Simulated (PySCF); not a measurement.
Isomers of C4H10OS2Si, mass 165.994 u with the commonest isotopes. Method: PBE0/pcSseg-1 in PySCF (dipole) on a GFN2-xTB geometry, gas phase. One conformer each, none proved a minimum here; rigid rotors.

Question: Order these by rotational constant B, smallest first.
A. `[CH3:1][C:2](=[O:3])[CH2:4][S:5][S:6][CH2:7][SiH3:8]` with C1–C2–C4–S5 88°, C2–C4–S5–S6 -80°, C4–S5–S6–C7 -87°, S5–S6–C7–Si8 -166°
B. `[CH3:1]/[C:2](=[CH:3]/[S@:4]([CH3:5])=[O:6])[S:7][SiH3:8]` with C2–C3–S4–C5 68°, C1–C2–S7–Si8 -132°
C. `[CH3:1][O:2][CH2:3][SiH:4]1[S:5][CH2:6][CH2:7][S:8]1` with C1–O2–C3–Si4 -179°, O2–C3–Si4–S5 -136°, C3–Si4–S5–C6 -120°, Si4–S5–C6–C7 -32°, S5–C6–C7–S8 59°, C6–C7–S8–Si4 -50°

Answer: A (512.8 MHz), C (683.5 MHz), B (1223 MHz).

Question: Order these by rotational constant A, smallest first.
A. `[CH3:1][C:2](=[O:3])[CH2:4][S:5][S:6][CH2:7][SiH3:8]` with C1–C2–C4–S5 88°, C2–C4–S5–S6 -80°, C4–S5–S6–C7 -87°, S5–S6–C7–Si8 -166°
B. `[CH3:1]/[C:2](=[CH:3]/[S@:4]([CH3:5])=[O:6])[S:7][SiH3:8]` with C2–C3–S4–C5 68°, C1–C2–S7–Si8 -132°
C. `[CH3:1][O:2][CH2:3][SiH:4]1[S:5][CH2:6][CH2:7][S:8]1` with C1–O2–C3–Si4 -179°, O2–C3–Si4–S5 -136°, C3–Si4–S5–C6 -120°, Si4–S5–C6–C7 -32°, S5–C6–C7–S8 59°, C6–C7–S8–Si4 -50°
D. `[CH3:1][O:2][Si@H:3]([SH:4])[CH2:5][C:6]([CH3:7])=[S:8]` with C1–O2–Si3–S4 -51°, O2–Si3–S4–H -177°, O2–Si3–C5–C6 165°, Si3–C5–C6–C7 -102°

Answer: B (1423 MHz), D (1949 MHz), C (2309 MHz), A (2763 MHz).

Question: Order these by out-of-plane moment Σ m c² = (Ia + Ib − Ic)/2, largest first.
A. `[CH3:1][C:2](=[O:3])[CH2:4][S:5][S:6][CH2:7][SiH3:8]` with C1–C2–C4–S5 88°, C2–C4–S5–S6 -80°, C4–S5–S6–C7 -87°, S5–S6–C7–Si8 -166°
B. `[CH3:1][O:2][CH2:3][SiH:4]1[S:5][CH2:6][CH2:7][S:8]1` with C1–O2–C3–Si4 -179°, O2–C3–Si4–S5 -136°, C3–Si4–S5–C6 -120°, Si4–S5–C6–C7 -32°, S5–C6–C7–S8 59°, C6–C7–S8–Si4 -50°
C. `[CH3:1][O:2][Si@H:3]([SH:4])[CH2:5][C:6]([CH3:7])=[S:8]` with C1–O2–Si3–S4 -51°, O2–Si3–S4–H -177°, O2–Si3–C5–C6 165°, Si3–C5–C6–C7 -102°
D. `[CH3:1]/[C:2](=[CH:3]/[S@:4]([CH3:5])=[O:6])[S:7][SiH3:8]` with C2–C3–S4–C5 68°, C1–C2–S7–Si8 -132°

Answer: C (87.10 u·Å²), D (79.81 u·Å²), A (46.56 u·Å²), B (28.19 u·Å²).

```tsv
SMILES	point group	Ia (u·Å²)	Ib (u·Å²)	Ic (u·Å²)	κ	μa (D)	μb (D)	μc (D)
COC[SiH]1SCCS1	C1	218.87	739.41	901.90	-0.86	0.02	0.01	1.28
CO[Si@H](S)CC(C)=S	C1	259.25	743.20	828.25	-0.90	2.03	0.30	1.46
CC(=O)CSSC[SiH3]	C1	182.94	985.57	1075.38	-0.96	3.39	1.20	2.69
C/C(=C/[S@](C)=O)S[SiH3]	C1	355.23	413.26	608.87	0.33	1.39	4.44	0.32
```

Timing: 4 timed runs behind this (PBE0/pcSseg-1 NMR shielding; inputs of 18 atoms) took 39 to 75 s of wall time each, on one thread of various Arm Neoverse and Intel Xeon processors. The hosts were shared, so the times are rough.
